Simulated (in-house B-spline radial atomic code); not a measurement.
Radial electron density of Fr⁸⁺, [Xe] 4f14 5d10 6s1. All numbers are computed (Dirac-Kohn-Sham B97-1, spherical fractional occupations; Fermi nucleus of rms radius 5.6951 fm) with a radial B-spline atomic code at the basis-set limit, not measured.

Caution: exact exchange at fractional occupations of open shells leaves self-interaction of up to several eV.

Columns: r (bohr), 4πr²n(r) (electrons per bohr), bar.

```
0.000353    3.725 #
0.000438    5.171 #
0.000542    7.106 ##
0.000672    9.733 ###
0.000833    13.24 ####
 0.00103     17.8 #####
 0.00128    23.89 ######
 0.00159    31.68 ########
 0.00197    41.32 ###########
 0.00244    53.02 ##############
 0.00302    66.65 ##################
 0.00374    81.85 ######################
 0.00464    97.75 ##########################
 0.00575    112.5 ##############################
 0.00712    124.1 #################################
 0.00883    130.4 ###################################
  0.0109    130.3 ###################################
  0.0136    124.5 #################################
  0.0168    117.6 ###############################
  0.0208    115.8 ###############################
  0.0258    124.9 #################################
   0.032    143.7 ######################################
  0.0397    161.8 ###########################################
  0.0492    164.7 ############################################
  0.0609    149.8 ########################################
  0.0755      134 ####################################
  0.0936    138.5 #####################################
   0.116      156 ##########################################
   0.144    152.1 #########################################
   0.178    118.6 ################################
   0.221     94.3 #########################
   0.274    103.6 ############################
   0.339    109.5 #############################
    0.42    83.16 ######################
   0.521    49.18 #############
   0.646    34.53 #########
     0.8     30.3 ########
   0.992    22.27 ######
    1.23    11.93 ###
    1.52    4.832 #
    1.89    1.442 
    2.34   0.3129 
     2.9  0.04022 
    3.59 0.002504 
    4.45 5.893e-05 
    5.52 3.921e-07
```

On this grid the curve has 4 maxima, near 0.00883, 0.0492, 0.116, 0.339 bohr.

The 5d3/2 radial function P(r) = rR(r), positive near the nucleus, with its small component Q(r) (sign convention: Q ≈ (P' + κP/r)/2c):

```csv
r (bohr),P,Q
0.00464,0.001546,0.003586
0.00712,0.004303,0.007411
0.0109,0.01192,0.01458
0.0168,0.03266,0.02697
0.0258,0.08316,0.04442
0.0397,0.1885,0.06126
0.0609,0.3453,0.06184
0.0936,0.4335,0.03024
0.144,0.1799,-0.01951
0.221,-0.4171,-0.03509
0.339,-0.5636,-0.002187
0.521,0.3086,0.02273
0.8,1.132,0.01356
1.23,0.8783,0.0007519
1.89,0.2556,-0.001056
2.9,0.02172,-0.0001538
```

Run time: the calculation behind this needed 2.6 s of wall time on one thread (processor not recorded).
